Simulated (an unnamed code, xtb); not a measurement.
Molecule: C3H10Sn, net charge 0, singlet state. SMILES: [CH3][SnH]([CH3])[CH3]

Atoms: C1, Sn2, C3, C4, H5, H6, H7, H8, H9, H10, H11, H12, H13, H14. Bonds: C1-Sn2, C1-H5, C1-H6, C1-H7, Sn2-C3, Sn2-C4, Sn2-H8, C3-H9, C3-H10, C3-H11, C4-H12, C4-H13, C4-H14.

Optimised bond lengths (Å) and angles (degrees) at several levels: GFN-FF with xtb; GFN2-xTB with xtb; HF/def2-TZVP with the unnamed code; SVWN5/def2-TZVP with the unnamed code; PBE/def2-TZVP with the unnamed code; r2SCAN/def2-TZVP with the unnamed code; PBE0/def2-TZVP with the unnamed code.

```csv
coordinate,GFN-FF,GFN2-xTB,HF/def2-TZVP,SVWN5/def2-TZVP,PBE/def2-TZVP,r2SCAN/def2-TZVP,PBE0/def2-TZVP
C1-Sn2,2.135,2.178,2.157,?,2.168,2.151,2.147
C1-H5,1.088,1.084,1.084,?,1.098,1.091,1.091
C1-H6,1.088,1.083,1.084,?,1.097,1.091,1.091
Sn2-C3,2.135,2.178,2.157,?,2.168,2.151,2.147
Sn2-H8,1.695,1.695,1.721,1.720,1.734,1.720,1.720
Sn2-C1-H5,110.2,109.8,110.4,109.8,110.0,109.9,110.1
Sn2-C1-H6,110.5,110.8,110.6,110.3,110.1,110.4,110.3
```

Q: Complete the blanks.

A: 
- C1-Sn2, SVWN5/def2-TZVP: 2.130
- C1-H5, SVWN5/def2-TZVP: 1.100
- C1-H6, SVWN5/def2-TZVP: 1.099
- Sn2-C3, SVWN5/def2-TZVP: 2.130
